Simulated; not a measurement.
`COBB(F)Cl` + `CNC(C)C` → `CC(C)NB(F)Cl` + `CBOC`  (formal exchange of groups at a B–B bond)

Program: an electronic-structure code. Geometries: PBE0-D4/def2-TZVP. ΔE: electronic, gas phase. CCSD(T)/CBS adds triple-zeta CCSD(T) − MP2 to the extrapolated MP2 energy (def2 sets, frozen cores). DFT in def2-TZVPP. B3LYP here is the variant with VWN-RPA as its local correlation; programs differ in this. Each species was taken in one conformer, which may not be the lowest.

```json
{"level": "r2SCAN-D4", "ΔE (kcal/mol)": "-57.1"}
{"level": "PBE0-D4", "ΔE (kcal/mol)": "-55.6"}
{"level": "ωB97X-V", "ΔE (kcal/mol)": "-54.8"}
{"level": "PBE0", "ΔE (kcal/mol)": "-55.4"}
{"level": "B3LYP", "ΔE (kcal/mol)": "-55.4"}
{"level": "HF/def2-QZVPP", "ΔE (kcal/mol)": "-56.2"}
{"level": "MP2/def2-QZVPP", "ΔE (kcal/mol)": "-57.6"}
{"level": "CCSD/CBS(def2)", "ΔE (kcal/mol)": "-55.8"}
```

**Question.** What does CCSD(T)/CBS give? (An estimate is asked.)

**Answer.** Computed: -55.6 kcal/mol. The listed levels differ from it by -1.5, 0.0, 0.8, 0.2, 0.2, -0.6, -2.0, -0.2 kcal/mol.

Largest T1 diagnostic among the species: 0.014.

From PBE to PBE0 (25 % exact exchange), in def2-TZVPP and without D4, ΔE moves by −1.6 kcal/mol.

CCSD(T)/CBS has its own doubt, a few kJ/mol and more with outer-core shells, so smaller differences from it don't rank the levels.

Wall-clock times of runs on species here: CCSD(T)/def2-TZVPP single point (4 runs), 10 s to 9.6 min each. They ran on 2 to 4 threads of AMD EPYC 7R13 or Arm Neoverse V1 (where recorded), plus one NVIDIA H100 GPU for one of the runs. Some shared hosts and GPUs; development build.
